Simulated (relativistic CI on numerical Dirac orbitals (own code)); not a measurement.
Radial parameters of No XLIII

Calculated at this level of theory: Dirac-Coulomb-Breit CI, orbitals from a KLI potential per configuration, a model potential for QED, unscaled Slater integrals (own radial code, finite nucleus).

Slater integrals F^k, G^k are unscaled and averaged over j, outside the closed core [Kr]; ζ comes from projecting the Hamiltonian with its Breit term on Σ l·s of the shell.

- 4d10 4f13 5s: ζ(4f) = 50139, G^3(4f,5s) = 54075 cm⁻¹; <r>(4f) = 0.2797, <r^2>(4f) = 0.08962, <r>(5s) = 0.4947, <r^2>(5s) = 0.2732 (bohr units).
- 4d10 4f12 5s2: F^2(4f,4f) = 378100, F^4(4f,4f) = 246750, F^6(4f,4f) = 180530, ζ(4f) = 50858 cm⁻¹; <r>(4f) = 0.2782, <r^2>(4f) = 0.08856 (bohr units).
- 4d10 4f13 5p: ζ(4f) = 50235, F^2(4f,5p) = 152960, G^2(4f,5p) = 45417, G^4(4f,5p) = 43380, ζ(5p) = 815360 cm⁻¹; <r>(4f) = 0.2796, <r^2>(4f) = 0.08953, <r>(5p) = 0.5338, <r^2>(5p) = 0.3197 (bohr units).

Averages of the first 10 configurations, taken without configuration mixing, which lowers the lowest level and can move excited configurations by several eV; other configurations of the list can lie among them:

```csv
Configuration,Parity,States,Average energy above the lowest level (eV)
4d10 4f14,even,1,0.2
4d10 4f13 5s,odd,28,296.1
4d10 4f12 5s2,even,91,607.1
4d10 4f13 5p,even,84,488.2
4d10 4f12 5s 5p,odd,1092,795.1
4d10 4f13 5d,odd,140,694.3
4d10 4f12 5p2,even,1365,991.8
4d10 4f12 5s 5d,even,1820,1004.9
4d9 4f14 5s,even,20,759.1
4d9 4f13 5s2,odd,140,1066.7
```

Timing: the run behind this took 1.4 s of wall time on one thread (processor not recorded).
